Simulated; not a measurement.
Problem. Species: At-. Configuration: [Rn]. All-electron calculation, scalar-relativistic Kohn-Sham, r2SCAN, spin-polarised, spherical densities, finite nucleus; meta-GGA in the generalised Kohn-Sham scheme; Fermi nuclear charge, rms radius 5.5391 fm; Watson sphere of charge +1.04 and radius 5.95 bohr. Program: a radial shooting solver on a logarithmic mesh with Libxc functionals. Some entries of the table are withheld. Estimate them.

| orbital | occ. | eigenvalue (eV) | <r^2> (bohr^2) |
|---|---|---|---|
| 1s | 2 | -95969.01 | 0.0003253 |
| 2s | 2 | -17428.51 | 0.004910 |
| 2p | 6 | -14824.28 | 0.004237 |
| 3s | 2 | -4262.980 | 0.03146 |
| 3p | 6 | (1) | (2) |
| 3d | 10 | -2796.373 | (3) |
| 4s | 2 | -1009.426 | 0.1487 |
| 4p | 6 | -765.4844 | (4) |
| 4d | 10 | -492.1339 | 0.1902 |
| 4f | 14 | (5) | 0.2072 |
| 5s | 2 | -186.8636 | 0.7002 |
| 5p | 6 | -116.6344 | 0.9034 |
| 5d | 10 | -37.6818 | 1.451 |
| 6s | 2 | -17.2835 | 4.530 |
| 6p | 6 | -4.8644 | 9.379 |

Solution. 
(1) 3p eigenvalue (eV): -3521.118
(2) 3p <r^2> (bohr^2): 0.03291
(3) 3d <r^2> (bohr^2): 0.02733
(4) 4p <r^2> (bohr^2): 0.1710
(5) 4f eigenvalue (eV): -193.6468

Timing: the calculation behind this took 0.2 s on one thread (processor not recorded).
